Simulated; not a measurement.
Trial structure: [disiloxane]+ (intended: bonds 6 H–Si, 2 O–Si), every atom displaced at random, sigma 0.30 A.

```xyz
9

Si     1.5696    -0.1320     0.0028
O      0.0973     0.2708    -0.3470
Si    -1.5071     0.2109    -0.3396
H      2.5430    -1.4000    -0.9974
H      1.7101     1.1698     0.4216
H      1.6645    -0.8917     1.1806
H     -2.0381    -0.2250     1.2484
H     -2.1728    -0.2580    -0.8655
H     -1.8665     1.2552    -0.3039
```
Charge +1, spin multiplicity 2.

Describe the outcome of relaxing it with PBE0/def2-TZVP, unrestricted as run.

After 20 energy evaluations the energy has fallen by 244.6 kcal/mol and the intended bonds are there. Against the start: Newly counted as bonds: Si1–H4 (1.89 → 1.48 Å), Si3–H7 (1.73 → 1.52 Å). The end point (C2v): first-order saddle, 61i cm⁻¹. The lowest imaginary mode moves mainly O2, H4, H8, H9, H5.
Displaced along the imaginary mode, the structure relaxes by a further 0.10 kcal/mol and now the bonds are those of the previous point (now against before: sorted bond angles differing by up to 18°). The end point (Cs): first-order saddle, 66i cm⁻¹. The lowest imaginary mode moves mainly H6, H7, H5, H9, H8.
Followed downhill from there, the structure relaxes by a further 0.45 kcal/mol and now the bonds are those of the previous point (now against before: another conformation or arrangement). The end point (C2): minimum.

Final geometry:
Distances (Å): Si1–O2 1.664, Si1–H4 1.475, Si1–H5 1.477, Si1–H6 1.525, O2–Si3 1.664, Si3–H7 1.477, Si3–H8 1.475, Si3–H9 1.525; angles (°): O2–Si1–H4 110.7, O2–Si1–H5 108.4, O2–Si1–H6 95.5, H4–Si1–H5 118.7, H4–Si1–H6 111.2, H5–Si1–H6 109.8, Si1–O2–Si3 163.4, O2–Si3–H7 108.4, O2–Si3–H8 110.7, O2–Si3–H9 95.5, H7–Si3–H8 118.7, H7–Si3–H9 109.8, H8–Si3–H9 111.2.

Another start of this set ends 4.78 kcal/mol lower at this level (bonds 2 H–O, 4 H–Si, 1 O–Si, 1 Si–Si; C1). At the end point <S²> = 0.76. Bonds are judged by distance (1.2 times the sum of covalent radii, 1.32 for bridging hydrogen, 1.5 where pieces are held stiffly; atoms across a flat four-ring of two O, N, S or halogen bridges, and doubly bridged s-block atoms, are not joined).
